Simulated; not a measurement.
Ac2+, configuration [Rn] 7s1.

Method: non-relativistic Kohn-Sham, PBE, spin-unpolarised, spherical densities, point nucleus; relativity is left out, which matters for an element this heavy; computed with a radial shooting solver on a logarithmic mesh with Libxc functionals.

Energy parts (eV):
part                       energy
total                  -645602.75
kinetic                 645468.67
electron-nucleus      -1530681.11
Hartree                 250819.69
exchange-correlation    -11210.01

Orbitals (lengths in bohr, moments of r in powers of bohr; <r^-3> diverges for s and p1/2; r(90%) holds 90 % of the orbital's charge):
orbital,occ.,eigenvalue (eV),<r^2>,<r^-3>,r(90%)
1s,2,-93764.00,0.0003858,-,0.0302
2s,2,-16147.99,0.005942,-,0.109
2p,6,-15603.29,0.004367,25360,0.0969
3s,2,-4024.678,0.03601,-,0.259
3p,6,-3760.491,0.03292,5692,0.251
3d,10,-3267.112,0.02500,1031,0.226
4s,2,-999.4140,0.1643,-,0.544
4p,6,-879.2262,0.1656,1439,0.551
4d,10,-655.7614,0.1663,237.4,0.562
4f,14,-347.9768,0.1622,59.29,0.577
5s,2,-224.2059,0.7183,-,1.13
5p,6,-179.2361,0.7928,324.7,1.20
5d,10,-101.7271,1.026,43.35,1.38
6s,2,-46.1431,3.542,-,2.52
6p,6,-33.6619,4.444,53.87,2.85
7s,1,-13.3379,18.23,-,5.71

The highest occupied level is 7s at -13.338 eV. Virial ratio -V/T = 2.00021. Summed over all electrons, <r^2> = 74.24 bohr^2, which gives a Langevin (diamagnetic) susceptibility term of -58.8 x 10^-6 cm^3/mol. The electron density at the nucleus is 5.083e+05 e/bohr^3. The density falls to 0.001 e/bohr^3 at r = 4.71 bohr. For comparison, the ionisation energy in NIST's Atomic Spectra Database is 17.44 eV (semi-empirical). In exact Kohn-Sham theory the highest level is minus the ionisation energy, but local and semilocal functionals leave it too shallow, through self-interaction and a potential that decays too fast; potentials with the right tail come closer.

Beside tabulated values, note that spin-unpolarised runs miss the spin-polarisation part of the exchange energy of open shells.

Time and hardware: the calculation behind this needed 0.12 s of wall time on one thread (processor not recorded).
